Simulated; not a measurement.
Starting geometry of a relaxation: SnF3Cl, start shape: trigonal monopyramidal, F at the apex.

```xyz
5

Sn     0.0452     0.0783    -0.3936
F      0.0452     0.0783     1.5744
F      2.0132     0.0783    -0.3936
F     -0.9388     1.7826    -0.3936
Cl    -1.1648    -2.0174    -0.3936
```
Charge 0, spin multiplicity 1.

Where does a relaxation with PBE0-D3(BJ)/def2-TZVP with def2 ECPs, restricted as run take it?

After 6 energy evaluations the energy has fallen by 31.5 kcal/mol and the intended bonds are there, in a shape that is tetrahedral. The end point (C3v): minimum.

Final geometry:
```xyz
5

Sn     0.0171     0.0296     0.0106
F      0.0897     0.1553     1.8868
F      1.7898     0.0709    -0.6191
F     -0.8335     1.5855    -0.6191
Cl    -1.0630    -1.8412    -0.6592
```

Bonds are judged by distance (1.2 times the sum of covalent radii, 1.32 for bridging hydrogen, 1.5 where pieces are held stiffly; atoms across a flat four-ring of two O, N, S or halogen bridges, and doubly bridged s-block atoms, are not joined).
